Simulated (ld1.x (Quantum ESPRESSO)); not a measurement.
Results of a calculation; reference values are marked as such.
Pseudopotentials across the periodic table

Generated with ld1.x 7.5 (TM, RRKJ, ultrasoft, PAW), atompaw 4.2 or ONCVPSP 4.0.1. The cutoff is in Ry: for ld1.x and atompaw files where the sum of valence levels is converged to 10 mRy in a Bessel basis, for ONCV files where the hardest occupied wave has 1 mHa per electron of residual kinetic energy. The error is the largest all-electron minus pseudo excitation energy over each file’s own four to seven test configurations (ionisations up to +4, promotions, holes and added fractions of an electron), all of which were solved. The labels leave out finer settings (local radius, basis sizes, second energies), which also bear on the numbers. Spin-polarised tests are not counted. The rows are a selection from randomly drawn settings: files with unsolved tests, undetermined cutoffs or missed reference levels are left out.

A true bound ghost makes a file unfit for plane-wave use even where its test errors are small: the radial tests pick states by their node count and pass the ghost by.

```tsv
element	potential	cutoff (Ry)	largest error (meV)	bound ghosts
Cr	RRKJ, LDA (PZ), fully relativistic, rc 1.85/1.25/1.80 (spd), local s, core correction no, reference 3p6 3d3 4s0 4p0	55	-562	none
Rh	TM, PBE, scalar-relativistic, rc 1.00/1.80/1.55 (spd), local d, core correction no, reference 4s2 4p6 4d7.5 5s0 5p0	120	+30	none
Re	TM, revPBE, fully relativistic, rc 2.00/1.40/1.90 (spd), local smoothed, core correction yes, reference 5p6 5d5 6s2 6p0	90	+86	s
At	TM, PBE, scalar-relativistic, rc 1.48/1.92/1.48 (spd), local p, core correction no, reference 6s2 6p5	60	-59	none
```

**Question.** Fill in the row for Mo: TM, PBE, non-relativistic, rc 1.50/1.70/1.80/1.65 (spdf), local s, core correction yes, reference 4s2 4p6 4d5 5s0 5p0.

**Answer.** cutoff 60 Ry, largest error +530 meV, bound ghosts: none.

**Question.** Fill in the row for Cs: TM, PBE, fully relativistic, rc 3.40/3.50/4.20 (spd), local d, core correction yes, reference 5d0 6s1 6p0.

**Answer.** cutoff 6 Ry, largest error +5.0 meV, bound ghosts: p1/2, p3/2, s.

Run times: 6 timed runs behind this took 1.1 to 1.9 s of wall time each (median 1.7 s), on one thread (processor not recorded).
